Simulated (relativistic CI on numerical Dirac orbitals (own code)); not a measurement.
# Electric-dipole transitions in Es²⁷⁺

Method of calculation: Dirac-Coulomb-Breit CI, separate exchange-only KLI orbitals for each configuration, QED by a radiative potential, unscaled Slater integrals (own radial code, finite nucleus).

CI space (outside the closed core [Kr] 4d10 4f14): 5s²5p⁶5d⁴, 5s²5p⁶5d³5f, 5s²5p⁵5d⁵, 5s²5p⁶5d³6s, 5s²5p⁶5d³5g, 5s5p⁶5d⁵, 5s²5p⁵5d⁴5f, 5s²5p⁶5d³6p, 5s²5p⁶5d²5f6s, 5s²5p⁵5d⁴5g, 5s5p⁶5d⁴5f, 5s²5p⁶5d²6s6p, 5s²5p⁶5d³6d, 5s²5p⁵5d⁴6s, 5s²5p⁶5d³6f, 5s²5p⁶5d³7s, 5s²5p⁶5d³7p, 5s²5p⁶5d²6s², 5s²5p⁶5d5f6s², 5s²5p⁶5d5g6s², 5s²5p⁵5d²5f6s², 5p⁶5d⁶, 5p⁵5d⁷, 5p⁵5d⁶5f. Double excitations out of closed p, d and f shells are left out; levels of such configurations are missing from the list, as are those of other unlisted configurations, and high levels can miss mixing partners. These lack a partner that the ground configuration has and come out too high: 5s²5p⁵5d⁴5g, 5s²5p⁵5d⁴6s.

```
λ vac (nm)               Lower                   Upper   A (s⁻¹)  log gf  S velocity/length
    6.4018  5s²5p⁶5d⁴ ³G4 [14]  5s²5p⁶5d³5f ¹H°5 [380]  1.34e+12    0.96               0.84
    6.4323   5s²5p⁶5d⁴ ³H4 [8]  5s²5p⁶5d³5f ³G°5 [357]  1.41e+12    0.98               0.85
    6.4411   5s²5p⁶5d⁴ ³F4 [3]  5s²5p⁶5d³5f ³G°5 [277]  2.61e+12    1.25               0.83
    6.4434   5s²5p⁶5d⁴ ³F4 [3]  5s²5p⁶5d³5f ³H°5 [276]  1.51e+12    1.01               0.84
    6.4473  5s²5p⁶5d⁴ ¹I6 [11]  5s²5p⁶5d³5f ³I°7 [370]  4.29e+12    1.60               0.87
    6.4508  5s²5p⁶5d⁴ ³H5 [10]  5s²5p⁶5d³5f ³I°6 [363]  3.43e+12    1.44               0.85
    6.4677   5s²5p⁶5d⁴ ³F3 [5]  5s²5p⁶5d³5f ³F°4 [285]  1.16e+12    0.82               0.81
    6.4753   5s²5p⁶5d⁴ ³P0 [1]  5s²5p⁶5d³5f ³D°1 [163]  3.59e+12    0.83               0.79
    6.4763   5s²5p⁶5d⁴ ⁵D3 [9]  5s²5p⁶5d³5f ¹F°3 [353]  1.56e+12    0.84               0.80
    6.4803   5s²5p⁶5d⁴ ⁵D2 [4]  5s²5p⁶5d³5f ³F°2 [274]  2.20e+12    0.84               0.80
    6.4819  5s²5p⁶5d⁴ ¹I6 [11]  5s²5p⁶5d³5f ³I°6 [363]  9.78e+11    0.90               0.80
    6.4825   5s²5p⁶5d⁴ ³H4 [8]  5s²5p⁶5d³5f ⁵D°4 [348]  1.86e+12    1.02               0.80
    6.4829   5s²5p⁶5d⁴ ³F3 [5]  5s²5p⁶5d³5f ³G°4 [281]  9.29e+11    0.72               0.82
    6.4830   5s²5p⁶5d⁴ ⁵D1 [2]  5s²5p⁶5d³5f ³D°2 [244]  1.15e+12    0.56               0.80
    6.4925  5s²5p⁶5d⁴ ³G4 [14]  5s²5p⁶5d³5f ³G°5 [371]  2.13e+12    1.17               0.83
    6.5050  5s²5p⁶5d⁴ ³F2 [15]  5s²5p⁶5d³5f ³G°3 [372]  2.18e+12    0.99               0.82
    6.5508   5s²5p⁶5d⁴ ³F4 [3]  5s²5p⁶5d³5f ³F°4 [258]  2.59e+12    1.18               0.77
    6.5737  5s²5p⁶5d⁴ ³F4 [17]  5s²5p⁶5d³5f ¹H°5 [380]  1.93e+12    1.14               0.83
    6.6651  5s²5p⁶5d⁴ ³G5 [23]  5s²5p⁶5d³5f ³H°6 [398]  2.19e+12    1.28               0.87
    6.9039  5s²5p⁶5d⁴ ¹I6 [11]  5s²5p⁶5d³5f ³H°6 [302]  1.32e+12    1.09               0.77
```

Terms are leading LS components. Brackets give the number of a level in order of energy, since labels repeat. The list gives strong lines, with weight on those to low levels, among the lowest 400 of 9729 levels, so that lines to higher ones, which can be the strongest, are missing. Levels whose partners in the same complex of configurations lie outside the list can be far off, and so can their lines. Rates are taken at the computed energies, electric ones in the length gauge. A velocity-to-length ratio far from 1 marks an uncertain rate.

At this charge energies of transitions that change n are usually good to better than 1 %, and those within a shell (Δn = 0) to a few per cent. Terms inside the open d or f shell come out 10 to 20 % too wide with unscaled integrals.

LS names give the leading component of a level, which can be under half, so a name can repeat, a term be missing and a line seem to break the LS rules.

Time and hardware: the run behind this took 22 s (wall time) on one thread of Intel Xeon Platinum 8259CL (Skylake/Cascade Lake). The host was shared with other jobs.
